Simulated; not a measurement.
Results of a calculation; reference values are marked as such.
All-electron atom: Sn4+ in [Kr] 4d10 (the NIST ground configuration).

Code: a radial shooting solver on a logarithmic mesh with Libxc functionals. Model: Dirac Kohn-Sham, exchange-only PBE, spin-unpolarised, spherical densities, point nucleus.

Energy parts (eV):
| part | energy |
|---|---|
| total | -167977.242 |
| kinetic | 176948.231 |
| electron-nucleus | -405933.931 |
| Hartree | 65404.609 |
| exchange | -4396.151 |

Orbitals (lengths in bohr, moments of r in powers of bohr; r(max) is where P^2 peaks; r(90%) holds 90 % of the orbital's charge):
| orbital | occ. | eigenvalue (eV) | <r^4> | r(90%) | r(max) | <r> |
|---|---|---|---|---|---|---|
| 1s1/2 | 2 | -29038.44 | 3.405e-06 | 0.0522 | 0.01877 | 0.02905 |
| 2s1/2 | 2 | -4417.517 | 0.0005912 | 0.194 | 0.1062 | 0.1251 |
| 2p1/2 | 2 | -4129.130 | 0.0003811 | 0.173 | 0.08179 | 0.1058 |
| 2p3/2 | 4 | -3898.439 | 0.0004480 | 0.181 | 0.08631 | 0.1112 |
| 3s1/2 | 2 | -885.5806 | 0.02647 | 0.499 | 0.3077 | 0.3391 |
| 3p1/2 | 2 | -768.4573 | 0.02569 | 0.497 | 0.2941 | 0.3299 |
| 3p3/2 | 4 | -726.3354 | 0.02916 | 0.513 | 0.3044 | 0.3411 |
| 3d3/2 | 4 | -519.3412 | 0.02492 | 0.493 | 0.2493 | 0.3125 |
| 3d5/2 | 6 | -510.6452 | 0.02594 | 0.498 | 0.2522 | 0.3161 |
| 4s1/2 | 2 | -174.7515 | 0.8514 | 1.18 | 0.7457 | 0.8177 |
| 4p1/2 | 2 | -135.7730 | 1.120 | 1.27 | 0.7716 | 0.8637 |
| 4p3/2 | 4 | -128.1638 | 1.281 | 1.31 | 0.7962 | 0.8929 |
| 4d3/2 | 4 | -66.9237 | 3.134 | 1.64 | 0.8787 | 1.066 |
| 4d5/2 | 6 | -65.8478 | 3.286 | 1.66 | 0.8881 | 1.079 |

The highest occupied level is 4d5/2 at -65.848 eV. Summed over all electrons, <r^2> = 22.78 bohr^2, which gives a Langevin (diamagnetic) susceptibility term of -18 x 10^-6 cm^3/mol.

The run behind this needed 0.13 s (wall time) on one thread (processor not recorded).
